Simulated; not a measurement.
Input:

Input:
```yaml
crystal:
  periodic: [false, false, false]
  atoms:
    - {symbol: Ge, position_ang: [0.01490925, -0.00173331, -0.04323745]}
    - {symbol: H, position_ang: [-1.12847948, -1.21083991, -0.61054052]}
    - {symbol: H, position_ang: [0.45515795, -0.83933470, 1.23571956]}
    - {symbol: H, position_ang: [-1.09840494, 0.91411704, 0.62972293]}
    - {symbol: H, position_ang: [1.29463033, 1.19152362, 0.12869629]}
basis:
  gaussian:
    orbitals: def2-TZVPD
hamiltonian:
  xc: {name: wB97X}
total_charge: -1
magnetization: {spin_polarized: true, initial_magnetization: 1}
```

### Question
What final total energy does it print?

### Answer
-2079.37812 Eh (wB97X/def2-TZVPD). The basis has 90 functions.
